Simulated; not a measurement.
Consider the formal exchange of groups at a Te–C bond: `NC([TeH])[SiH2]F` + `OBO` → `OB(O)[TeH]` + `NC[SiH2]F`.

Isolated molecules relaxed with PBE0-D4/def2-TZVP; ΔE leaves out vibrations. CCSD(T)/CBS adds triple-zeta CCSD(T) − MP2 to the extrapolated MP2 energy (def2 sets, frozen cores). This one scheme is used for every species. DFT in def2-TZVPP. B3LYP here is the variant with VWN-RPA as its local correlation; programs differ in this. def2 core potentials past Kr. For Te outer-core shells are correlated without core-valence functions, which leaves a few kJ/mol of doubt a bond. One conformer a species, not always the lowest.

`NC([TeH])[SiH2]F`:

Z-matrix (Å, degrees):
```
Si
F 1 1.604
C 1 1.868 2 111.0
Te 1 3.168 2 155.4 3 1.0
H 1 1.478 2 107.7 3 -119.5
H 1 1.483 2 106.6 3 119.1
N 3 1.412 1 117.1 2 51.4
H 3 1.093 1 109.9 2 -76.0
H 4 1.658 1 79.7 2 106.7
H 7 1.010 3 113.7 1 50.4
H 7 1.011 3 113.8 1 176.2
```

`OBO`:

Z-matrix (Å, degrees):
```
B
O 1 1.353
O 1 1.364 2 119.3
H 1 1.198 2 118.4 3 180.0
H 2 0.963 1 112.3 3 0.0
H 3 0.958 1 113.2 2 180.0
```

`OB(O)[TeH]`:

Cartesian coordinates in Å:
```
O 1.234 0.676 0.318
B 0.276 0.001 -0.357
O 0.549 -0.323 -1.644
Te -1.652 -0.565 0.553
H 1.008 0.889 1.224
H -0.140 -0.800 -2.107
H -1.275 0.122 2.012
```

`NC[SiH2]F`:

Cartesian coordinates in Å:
```
N 0.251 1.336 -0.545
C -0.666 0.287 -0.102
Si 0.435 -1.059 0.587
F -0.415 -2.388 0.886
H 0.727 1.066 -1.396
H -0.232 2.205 -0.730
H -1.275 0.675 0.721
H -1.366 -0.085 -0.864
H 1.477 -1.409 -0.414
H 1.065 -0.629 1.857
```

```json
{"level": "B3LYP-D4", "ΔE (kJ/mol)": "-36.8", "difference from CCSD(T)/CBS": "5.3"}
{"level": "ωB97X-V", "ΔE (kJ/mol)": "-50.5", "difference from CCSD(T)/CBS": "-8.4"}
{"level": "ωB97M-V", "ΔE (kJ/mol)": "-47.0", "difference from CCSD(T)/CBS": "-4.9"}
{"level": "B2PLYP", "ΔE (kJ/mol)": "-43.4", "difference from CCSD(T)/CBS": "-1.3"}
{"level": "PBE", "ΔE (kJ/mol)": "-38.6", "difference from CCSD(T)/CBS": "3.5"}
{"level": "r2SCAN", "ΔE (kJ/mol)": "-42.8", "difference from CCSD(T)/CBS": "-0.7"}
{"level": "B3LYP", "ΔE (kJ/mol)": "-44.0", "difference from CCSD(T)/CBS": "-1.9"}
{"level": "MP2/def2-TZVPP", "ΔE (kJ/mol)": "-42.1", "difference from CCSD(T)/CBS": "0.0"}
{"level": "SCS-MP2/def2-TZVPP", "ΔE (kJ/mol)": "-44.0", "difference from CCSD(T)/CBS": "-1.9"}
{"level": "CCSD/def2-TZVPP", "ΔE (kJ/mol)": "-49.4", "difference from CCSD(T)/CBS": "-7.3"}
{"level": "CCSD(T)/def2-TZVPP", "ΔE (kJ/mol)": "-44.5", "difference from CCSD(T)/CBS": "-2.4"}
{"level": "HF/def2-QZVPP", "ΔE (kJ/mol)": "-63.1", "difference from CCSD(T)/CBS": "-21.0"}
{"level": "MP2/def2-QZVPP", "ΔE (kJ/mol)": "-40.7", "difference from CCSD(T)/CBS": "1.4"}
{"level": "SCS-MP2/def2-QZVPP", "ΔE (kJ/mol)": "-42.9", "difference from CCSD(T)/CBS": "-0.8"}
{"level": "MP2/CBS(def2)", "ΔE (kJ/mol)": "-39.7", "difference from CCSD(T)/CBS": "2.4"}
{"level": "CCSD/CBS(def2)", "ΔE (kJ/mol)": "-47.0", "difference from CCSD(T)/CBS": "-4.9"}
{"level": "CCSD(T)/CBS", "ΔE (kJ/mol)": "-42.1", "difference from CCSD(T)/CBS": "0"}
```

Largest T1 diagnostic among the species: 0.013.

The D4 term adds +7.2 kJ/mol with B3LYP and +4.0 kJ/mol with PBE0; it sums over pairs of atoms, weighted by their polarisabilities, and B3LYP, whose exchange is more repulsive, gets the larger term. From PBE to PBE0 (25 % exact exchange), in def2-TZVPP and without D4, ΔE moves by −8.8 kJ/mol.

CCSD(T)/CBS has its own doubt, a few kJ/mol and more with outer-core shells, so smaller differences from it don't rank the levels.

Wall-clock times of runs on species here (6 to 11 atoms): PBE0-D4/def2-TZVPP single point (4 runs), 2.5 to 7.5 s each on 2 threads; wB97X-V/def2-TZVPP single point (4 runs), 7.5 to 16 s each on 2 threads; wB97M-V/def2-TZVPP single point (4 runs), 10 to 25 s each on 2 threads; CCSD(T)/def2-QZVPP single point, 23 s on one NVIDIA H100 GPU, with 2 threads; PBE0-D4/def2-TZVP relaxation (4 runs), 19 to 85 s each on 2 threads, plus one NVIDIA H100 GPU for one of the runs; PBE0-D4/def2-TZVP vibrational analysis (2 runs), 92 s to 2.5 min each on 2 threads. They ran on AMD EPYC 7R13 or Arm Neoverse V1 (where recorded). Some hosts and some GPUs were shared with other jobs. The program was a development build.
